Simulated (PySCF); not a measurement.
Order these species by their calculated properties.

All species are isolated and taken at one optimised geometry, non-relativistic unless stated. Electronic properties by PySCF.

The conformers computed, where there is a choice (atom-mapped SMILES and torsion angles):
- `[F:1][C:2]1=[C:3]([C:4]([F:5])([F:6])[F:7])[C:8]/1=[CH:9]/[Cl:10]`: C2–C3–C4–F5 118°
- `[F:1][C:2]([F:3])([F:4])[O:5][C@@:6]1([F:7])[CH2:8][CH2:9][O:10]1`: F1–C2–O5–C6 180°, C2–O5–C6–F7 67°
- `[CH2:1]=[C:2]([CH3:3])[S:4][SiH3:5]`: C1–C2–S4–Si5 10°
- `[H]/[N:5]=[CH:4]\[O:3][CH:2][CH3:1]`: C1–C2–O3–C4 180°, C2–O3–C4–N5 0°
- `[PH:1][SiH2:2][Cl:3]`: H–P1–Si2–Cl3 66°
- `[CH3:1]/[CH:2]=[CH:3]/[C@H:4]([F:5])[CH2:6][N:7][CH3:8]`: C2–C3–C4–F5 9°, C3–C4–C6–N7 -75°, C4–C6–N7–C8 122°

Problem. Rank by HOMO energy, highest first (PBE0/def2-SVPD at GFN2-xTB geometries).
A. `Cl/C=C1C(F)=C\1C(F)(F)F`
B. `C=C(C)S[SiH3]`
C. `FC(F)(F)O[C@@]1(F)CCO1`
D. `Fc1cccc[s+]1`

Solution. B (-6.54 eV), A (-6.93 eV), C (-9.14 eV), D (-13.67 eV).

Problem. Rank by lowest triplet excitation (Tamm–Dancoff), lowest first (TDA PBE0/def2-SVPD at GFN2-xTB geometries).
A. `C=C(C)S[SiH3]`
B. `FC1=C(C(F)(F)F)C/1=C/Cl`
C. `FC(F)(F)O[C@@]1(F)CCO1`
D. `c1c(F)[s+]ccc1`

Solution. B (3.08 eV), D (3.25 eV), A (4.01 eV), C (8.02 eV).

Problem. By how much do the two ends of that ranking differ?

Solution. By 4.94 eV, between `FC(F)(F)O[C@@]1(F)CCO1` and `FC1=C(C(F)(F)F)C/1=C/Cl`.

Problem. Rank by electronic spatial extent ⟨r²⟩ about the centre of nuclear charge, highest first (PBE0/def2-SVPD at GFN2-xTB geometries).
A. `FC(F)(F)O[C@@]1(F)CCO1`
B. `[s+]1c(cccc1)F`
C. `FC1=C(C(F)(F)F)C/1=C/Cl`
D. `C=C(C)S[SiH3]`

Solution. C (2111 bohr²), A (1283 bohr²), D (823 bohr²), B (744 bohr²).

Problem. Give the two extremes of that set in Å².

Solution. `Fc1cccc[s+]1`: 208 Å²; `FC1=C(C(F)(F)F)C/1=C/Cl`: 591 Å².

Problem. Rank by static isotropic polarisability, lowest first (PBE0/def2-SVPD at GFN2-xTB geometries).
A. `Fc1cccc[s+]1`
B. `FC1=C(C(F)(F)F)C/1=C/Cl`
C. `FC(F)(F)O[C@@]1(F)CCO1`
D. `C=C(C)S[SiH3]`

Solution. C (56.8 au), A (67.6 au), B (77.5 au), D (86.0 au).

Problem. Rank by smallest rotational constant, lowest first (GFN2-xTB).
A. `FC1=C(C(F)(F)F)C/1=C/Cl`
B. `Fc1cccc[s+]1`
C. `[PH][SiH2]Cl` [radical]
D. `C/C=C/[C@H](F)C[N]C` [radical]
E. `[H]/N=C\O[CH]C` [radical]

Solution. A (0.462 GHz), D (0.883 GHz), B (1.462 GHz), C (2.114 GHz), E (2.468 GHz).

Problem. Rank by HOMO–LUMO gap, highest first (PBE0/def2-SVPD at GFN2-xTB geometries).
A. `FC(F)(F)O[C@@]1(F)CCO1`
B. `FC1=C(C(F)(F)F)C/1=C/Cl`
C. `c1ccc[s+]c1F`
D. `C=C(C)S[SiH3]`

Solution. A (9.67 eV), D (6.53 eV), C (5.44 eV), B (5.21 eV).

Time and hardware: 7 timed runs behind this (inputs of 6 to 19 atoms) took 8.7 to 68 s of wall time each (median 28 s), on one thread of various AMD EPYC, Arm Neoverse and Intel Xeon processors. The hosts were shared, so the times are rough.
